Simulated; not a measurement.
Results of a calculation; reference values are marked as such.
Species: Ds. Configuration: [Rn] 5f14 6d8 7s1 7p1 (a chosen configuration; the ground configuration is not known).

Level of theory: scalar-relativistic Kohn-Sham, HCTH/407, spin-polarised, spherical densities, finite nucleus; open shells are filled with parallel spins first (spin-orbit coupling, left out, can overturn this in heavy ions); Fermi nuclear charge, rms radius 6.05 fm (estimated from 0.836 A^(1/3) + 0.57 fm) (a radial shooting solver on a logarithmic mesh with Libxc functionals).

Energy parts (hartree):
total: -44694.0334
kinetic: 58210.4414
electron-nucleus: -118257.0865
Hartree: 16032.3996
exchange-correlation: -679.7879

Orbitals (lengths in bohr, moments of r in powers of bohr; r(90%) holds 90 % of the orbital's charge):
| orbital | occ. | eigenvalue (hartree) | r(90%) | <r^4> |
|---|---|---|---|---|
| 1s up | 1 | -6720.230 | 0.0193 | 6.999e-08 |
| 1s down | 1 | -6720.229 | 0.0193 | 6.999e-08 |
| 2s up | 1 | -1356.492 | 0.0674 | 8.622e-06 |
| 2s down | 1 | -1356.489 | 0.0674 | 8.622e-06 |
| 2p up | 3 | -1033.162 | 0.0700 | 0.00001009 |
| 2p down | 3 | -1033.160 | 0.0700 | 0.00001009 |
| 3s up | 1 | -361.7701 | 0.164 | 0.0003060 |
| 3s down | 1 | -361.7685 | 0.164 | 0.0003060 |
| 3p up | 3 | -275.2401 | 0.180 | 0.0004415 |
| 3p down | 3 | -275.2385 | 0.180 | 0.0004415 |
| 3d up | 5 | -220.5764 | 0.171 | 0.0003542 |
| 3d down | 5 | -220.5741 | 0.171 | 0.0003542 |
| 4s up | 1 | -102.1790 | 0.339 | 0.005729 |
| 4s down | 1 | -102.1764 | 0.339 | 0.005729 |
| 4p up | 3 | -74.13495 | 0.381 | 0.009117 |
| 4p down | 3 | -74.13237 | 0.381 | 0.009116 |
| 4d up | 5 | -53.31786 | 0.402 | 0.01108 |
| 4d down | 5 | -53.31488 | 0.402 | 0.01108 |
| 4f up | 7 | -33.67854 | 0.395 | 0.01020 |
| 4f down | 7 | -33.67569 | 0.395 | 0.01020 |
| 5s up | 1 | -25.93909 | 0.660 | 0.08418 |
| 5s down | 1 | -25.93324 | 0.660 | 0.08419 |
| 5p up | 3 | -16.64805 | 0.766 | 0.1521 |
| 5p down | 3 | -16.64293 | 0.766 | 0.1520 |
| 5d up | 5 | -9.13601 | 0.883 | 0.2655 |
| 5d down | 5 | -9.13072 | 0.883 | 0.2650 |
| 6s up | 1 | -4.52360 | 1.37 | 1.570 |
| 6s down | 1 | -4.50222 | 1.37 | 1.550 |
| 5f up | 7 | -2.24434 | 1.14 | 0.7399 |
| 5f down | 7 | -2.23403 | 1.13 | 0.7252 |
| 6p up | 3 | -2.11329 | 1.75 | 4.156 |
| 6p down | 3 | -2.07072 | 1.74 | 4.027 |
| 7s up | 1 | -0.40874 | 3.65 | 77.34 |
| 6d up | 5 | -0.35971 | 2.81 | 28.00 |
| 6d down | 3 | -0.28679 | 2.91 | 36.39 |
| 7p up | 1 | -0.08529 | 6.29 | 737.8 |

The highest occupied level is 7p up at -2.321 eV. The spin density at the nucleus is 1349 e/bohr^3 (1s 2, 2s -4, 3s 2, 4s 2, 5s 2, 6s -81, 7s 1425). The electron density at the nucleus is 3.36e+07 e/bohr^3 (large components only).

Empty levels of this run are not shown, since the potential may be unsettled where no density lies.

The calculation behind this took 0.79 s (wall time) on one thread (processor not recorded).
